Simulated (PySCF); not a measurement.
Substituent effects on chemical shifts

Parent skeleton `[CH:1]1=[CH:2][GeH2:3][CH:4]=[CH:5]1`; one hydrogen on atom 3 is replaced by X. Hydrogens on one atom are averaged.

- shieldings: GIAO PBE0/pcSseg-1
- geometry: PBE0-D3(BJ)/def2-SVP
- code: PySCF
- non-relativistic Hamiltonian, fast rotation and ring inversion assumed for equivalent nuclei, one conformer, no solvent

δ = σ(ref) − σ, references computed at the same level: 13C and 1H vs TMS; GeMe4 for 73Ge.

Parent (X = H): C1/C5 154.1, C2/C4 136.0, Ge3 -153.2, H(C1)/H(C5) 7.11, H(C2)/H(C4) 6.48, H(Ge3) 4.67 ppm. Effects are Δδ = δ(X) − δ(H), positive for deshielding.

(1) Give Δδ (ppm) for X = SSiH3, N(SiH3)2, B(OH)2, isopropenyl, PH2.

(2) Which position responds most, and to which substituents?

## Answers

(1) 
```csv
X,SMILES,C1/C5,C2/C4,Ge3,H(C1)/H(C5),H(C2)/H(C4),H(Ge3)
SSiH3,[SiH3][S][GeH]1[CH]=CC=[CH]1,-0.9,+0.1,+116.8,-0.04,-0.21,+0.82
N(SiH3)2,[SiH3][N]([SiH3])[GeH]1[CH]=CC=[CH]1,+0.3,-1.2,+143.4,+0.01,-0.15,+0.72
B(OH)2,O[B](O)[GeH]1[CH]=CC=[CH]1,-0.5,+3.0,-15.1,-0.03,+0.09,-0.38
isopropenyl,C=[C](C)[GeH]1[CH]=CC=[CH]1,-0.3,+1.3,+75.9,-0.07,+0.02,+0.31
PH2,[PH2][GeH]1[CH]=CC=[CH]1,-2.5,+4.6,+62.8,-0.09,+0.08,+0.38
```

(2) Ge3: from -15.1 ppm with B(OH)2 to +143.4 ppm with N(SiH3)2.

Timing: 6 timed runs behind this (PBE0/pcSseg-1 NMR shielding; inputs of 11 to 19 atoms) took 13 to 75 s of wall time each (median 46 s), on one thread of various Arm Neoverse processors (where recorded). Some hosts were shared with other jobs, which can slow a run.
